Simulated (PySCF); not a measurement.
Computed with PBE-D3(BJ)/def2-TZVP // PBE0-D3(BJ)/def2-SVP (PySCF). All species are isolated molecules in the gas phase. One relaxed conformer stands for a flexible species; it need not be the lowest. Excitations are Tamm–Dancoff values on a coarser integration grid. The basis has no diffuse functions, so Rydberg states are missing or too high.

Reference species (SMILES): `[GeH2]([C]#N)[GeH2][GeH2][NH2]` (neutral, multiplicity 1).

```
Property                  Result
----------------------  --------
S1 oscillator strength     0.018
S1–T1 gap (TDA)          0.23 eV
HOMO                    -6.25 eV
S1 excitation (TDA)      4.71 eV
```

After one change: the S1 oscillator strength falls by 0.013; the S1–T1 gap (TDA) rises by 0.05 eV; the HOMO drops by 0.10 eV; the S1 excitation (TDA) rises by 0.35 eV.

Q: Name the change that produced these shifts. The new species is one of these.
A) `N#[C][GeH2][GeH2][GeH2][GeH2][GeH2][NH2]`
B) `N#[C][GeH2][GeH2][NH2]`
C) `N#[C][GeH2][GeH2][GeH2][GeH2][NH2]`

A: B, `N#[C][GeH2][GeH2][NH2]`
